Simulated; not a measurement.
C6H14, charge +2, singlet, at a GFN2-xTB geometry of the parent state (a state made from the parent by changing its charge); MP2/pcseg-1 run with an electronic-structure code.

Here is a job for the program.
Input:
```yaml
crystal:
  periodic: [false, false, false]
  atoms:
    - {symbol: C, position_ang: [2.89416786, 0.74919895, -0.41430113]}
    - {symbol: C, position_ang: [1.79911202, 0.17839054, 0.45452630]}
    - {symbol: C, position_ang: [0.45322637, 0.08590507, -0.22323397]}
    - {symbol: C, position_ang: [-0.56654948, -0.77278902, 0.53384272]}
    - {symbol: C, position_ang: [-1.87713109, -0.80884078, -0.23337124]}
    - {symbol: C, position_ang: [-2.72361937, 0.42325915, -0.05945597]}
    - {symbol: H, position_ang: [3.18127536, 0.07025035, -1.22078394]}
    - {symbol: H, position_ang: [2.58047507, 1.68044876, -0.88406927]}
    - {symbol: H, position_ang: [3.79154708, 0.91390593, 0.17937572]}
    - {symbol: H, position_ang: [2.13428415, -0.79912799, 0.82772427]}
    - {symbol: H, position_ang: [1.68009306, 0.77448876, 1.37183279]}
    - {symbol: H, position_ang: [-0.01235716, 1.07934304, -0.31956922]}
    - {symbol: H, position_ang: [0.58546979, -0.26869552, -1.25223899]}
    - {symbol: H, position_ang: [-0.73038177, -0.39039510, 1.54222255]}
    - {symbol: H, position_ang: [-0.15348110, -1.78177139, 0.62386405]}
    - {symbol: H, position_ang: [-1.70557795, -1.02167091, -1.29362739]}
    - {symbol: H, position_ang: [-2.45433073, -1.66951534, 0.14219583]}
    - {symbol: H, position_ang: [-2.93759946, 0.62588510, 0.99020304]}
    - {symbol: H, position_ang: [-3.65319361, 0.35548650, -0.61881426]}
    - {symbol: H, position_ang: [-2.18146040, 1.30062448, -0.43635546]}
basis:
  gaussian:
    orbitals: pcseg-1.json
total_charge: 2
magnetization: {spin_polarized: false}
correlation: {method: mp2}
```
The basis file holds pcseg-1 in the JSON format of the Basis Set Exchange.

Output, abridged:

```
Functional definition: HF
1684 factors; integrals over basis functions are off by at most 1.2e-3 eV
mean field evaluation 1: about -6365.6429 eV, gradient 5.5e1 eV
mean field evaluation 2: about -6365.6528 eV, gradient 5.5e1 eV
mean field evaluation 4: about -6374.1894 eV, gradient 7.5e0 eV
mean field evaluation 8: about -6374.8698 eV, gradient 1.3e0 eV
mean field evaluation 16: about -6374.9972 eV, gradient 7.1e-4 eV
mean field evaluation 32: about -6373.3852 eV, gradient 5.5e0 eV
mean field -6374.99723944 eV, -234.2768274209 hartree, gradient 2.7e-6 eV, S^2 0.000000; 4 other end points of the search recorded, 0 dependent functions left out; unrestricted orbitals would lower it
mean field evaluation 64: about -6376.6002 eV, gradient 3.2e-2 eV
unrestricted determinant -6376.60025085 eV, -234.3357370037 hartree, S^2 1.0234
6 core orbitals not correlated
reference -6374.99723944 eV, -234.2768274209 hartree; 18, 18 occupied and 130, 130 virtual orbitals, 1684 factors
second order -24.74286807 eV of doubles, -0.00000000 eV of singles
Total energy: -6399.74010751 eV, -235.1861110513 hartree
```
